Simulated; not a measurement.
The numbers below are computed, except where a source is named.
V4+, configuration [Ne] 3s1 3p6 3d1 4s1 (not the ground configuration). Level of theory: scalar-relativistic Kohn-Sham, r2SCAN, spin-polarised, spherical densities, finite nucleus; open shells are filled with parallel spins first; meta-GGA in the generalised Kohn-Sham scheme; Fermi nuclear charge, rms radius 3.6002 fm (a radial shooting solver on a logarithmic mesh with Libxc functionals).

Radial electron density D(r) = 4 pi r^2 rho(r):

r (bohr),D(r) (e/bohr),spin D(r)
0.007851,4.650,0.0345
0.008923,5.697,0.0421
0.01014,6.934,0.0511
0.01153,8.376,0.0614
0.0131,10.03,0.0730
0.01489,11.90,0.0858
0.01692,13.95,0.0995
0.01923,16.16,0.114
0.02186,18.46,0.127
0.02484,20.75,0.139
0.02824,22.92,0.148
0.03209,24.81,0.152
0.03648,26.28,0.150
0.04146,27.19,0.140
0.04712,27.42,0.122
0.05355,26.95,0.0956
0.06086,25.87,0.0646
0.06917,24.36,0.0340
0.07862,22.77,0.0115
0.08936,21.48,0.00714
0.1016,20.90,0.0311
0.1154,21.30,0.0899
0.1322,22.85,0.191
0.1503,25.08,0.312
0.1708,27.47,0.434
0.1942,29.23,0.524
0.2207,29.63,0.554
0.2508,28.21,0.513
0.285,24.97,0.421
0.324,20.47,0.337
0.3682,15.69,0.345
0.4185,11.68,0.531
0.4756,9.225,0.927
0.5406,8.488,1.48
0.6144,9.017,2.07
0.6983,9.913,2.50
0.7936,10.29,2.60
0.902,9.675,2.37
1.025,8.120,1.91
1.165,6.073,1.41
1.324,4.096,1.03
1.505,2.580,0.835
1.711,1.628,0.778
1.944,1.104,0.755
2.21,0.7984,0.679
2.511,0.5605,0.528
2.854,0.3489,0.342
3.244,0.1816,0.181
3.687,0.07614,0.0760
4.191,0.02497,0.0250
4.763,0.006239,0.00624
5.413,0.001154,0.00115
6.153,0.0001531,0.000153

D(r) has 3 maxima, at r = 0.0460, 0.214, 0.787 bohr, and minima at 0.103, 0.541 bohr, inside which lie 2.13, 10.49 electrons.

Cost: the calculation behind this took 0.17 s of wall time on one thread (processor not recorded).
